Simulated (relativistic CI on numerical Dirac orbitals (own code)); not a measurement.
**Radial parameters of Bh52+**

Method of calculation: Dirac-Coulomb-Breit CI, orbitals from a KLI potential per configuration, QED by a radiative potential, unscaled Slater integrals (own radial code, finite nucleus).

Slater integrals F^k, G^k are unscaled and averaged over j, outside the closed core [Ar] 3d10; ζ comes from projecting the Hamiltonian with its Breit term on Σ l·s of the shell.

- 4s2 4p6 4d10 4f9: F^2(4f,4f) = 424750, F^4(4f,4f) = 278330, F^6(4f,4f) = 204030, ζ(4f) = 72295 cm⁻¹; <r>(4f) = 0.2499, <r^2>(4f) = 0.07104 (bohr units).
- 4s2 4p6 4d9 4f10: ζ(4d) = 342390, F^2(4f,4f) = 424210, F^4(4f,4f) = 277950, F^6(4f,4f) = 203740, F^2(4d,4f) = 373820, F^4(4d,4f) = 242390, G^1(4d,4f) = 376740, G^3(4d,4f) = 261280, G^5(4d,4f) = 192400, ζ(4f) = 71891 cm⁻¹; <r>(4d) = 0.2687, <r^2>(4d) = 0.0828, <r>(4f) = 0.2502, <r^2>(4f) = 0.07119 (bohr units).
- 4s2 4p5 4d10 4f10: ζ(4p) = 3.2628e+06, F^2(4f,4f) = 424270, F^4(4f,4f) = 277990, F^6(4f,4f) = 203770, F^2(4p,4f) = 384350, G^2(4p,4f) = 305510, G^4(4p,4f) = 223620, ζ(4f) = 71748 cm⁻¹; <r>(4p) = 0.2616, <r^2>(4p) = 0.07813, <r>(4f) = 0.2502, <r^2>(4f) = 0.07117 (bohr units).

Averages of the first 8 configurations, taken without configuration mixing, which lowers the lowest level and can move excited configurations by several eV; other configurations of the list can lie among them:

| Configuration | Parity | States | Average energy above the lowest level (eV) |
| --- | --- | --- | --- |
| 4s2 4p6 4d10 4f9 | odd | 2002 | 82.7 |
| 4s2 4p6 4d9 4f10 | even | 10010 | 574.0 |
| 4s2 4p5 4d10 4f10 | odd | 6006 | 1186.5 |
| 4s2 4p6 4d10 4f7 5s2 | odd | 3432 | 1074.6 |
| 4s 4p6 4d10 4f10 | even | 2002 | 1816.9 |
| 4p6 4d10 4f11 | odd | 364 | 3555.8 |
| 4p6 4d10 4f10 5s | even | 2002 | 4045.4 |
| 4p6 4d10 4f9 5s2 | odd | 2002 | 4552.3 |

The run behind this needed 1.5 s on one thread (processor not recorded).
